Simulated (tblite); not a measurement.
Parent: `[CH:1]#[C:2][SiH2:3][SH:4]` with C2–Si3–S4–H -59°, C2H4SSi.

Computed geometry: GFN2-xTB, gas phase. One conformer each, not checked by frequencies here.

| coordinate of the parent | value |
| --- | --- |
| C1≡C2 | 1.203 Å |
| C2–Si3 | 1.847 Å |
| Si3–S4 | 2.159 Å |
| C1–C2–Si3 | 178.2° |
| C2–Si3–S4 | 108.3° |

Q: How does the shared frame change in `[CH:1]#[C:2][SiH2:3][S:4][CH:5]([CH3:6])[CH3:7]` with C2–Si3–S4–C5 -52°, Si3–S4–C5–C6 -87°, C5H10SSi? Atoms pair as C1 = C1, C2 = C2, Si3 = Si3, S4 = S4 (parent first).

A: 
| parent | relative | value in the relative | change |
| --- | --- | --- | --- |
| C1≡C2 | C1≡C2 | 1.203 Å | 0.000 |
| C2–Si3 | C2–Si3 | 1.849 Å | +0.002 |
| Si3–S4 | Si3–S4 | 2.148 Å | -0.011 |
| C1–C2–Si3 | C1–C2–Si3 | 176.5° | -1.7 |
| C2–Si3–S4 | C2–Si3–S4 | 107.2° | -1.1 |

Of the parent's bonds, Si3–S4 changes most (-0.011 Å). Bonds of the relative outside the shared frame: S4–C5 1.848, C5–C6 1.519, C5–C7 1.519 Å.

Q: How does the shared frame change in `[CH:1]#[C:2][SiH2:3][S:4][CH2:5][C:6]([F:7])([F:8])[F:9]` with C2–Si3–S4–C5 37°, Si3–S4–C5–C6 77°, C4H5F3SSi? Atoms pair as C1 = C1, C2 = C2, Si3 = Si3, S4 = S4 (parent first).

A: 
```tsv
parent	relative	value in the relative	change
C1≡C2	C1≡C2	1.203 Å	0.000
C2–Si3	C2–Si3	1.847 Å	0.000
Si3–S4	Si3–S4	2.180 Å	+0.021
C1–C2–Si3	C1–C2–Si3	176.8°	-1.4
C2–Si3–S4	C2–Si3–S4	105.1°	-3.2
```

Of the parent's bonds, Si3–S4 changes most (+0.021 Å). Bonds of the relative outside the shared frame: S4–C5 1.817, C5–C6 1.512, C6–F7 1.347, C6–F8 1.343, C6–F9 1.335 Å.

Timing: 3 timed runs behind this (GFN2-xTB geometry optimisation; inputs of 8 to 17 atoms) took 0.11 to 1.2 s of wall time each, on one thread of Arm Neoverse N1 or Intel Xeon Platinum 8488C. The hosts were shared with other jobs.
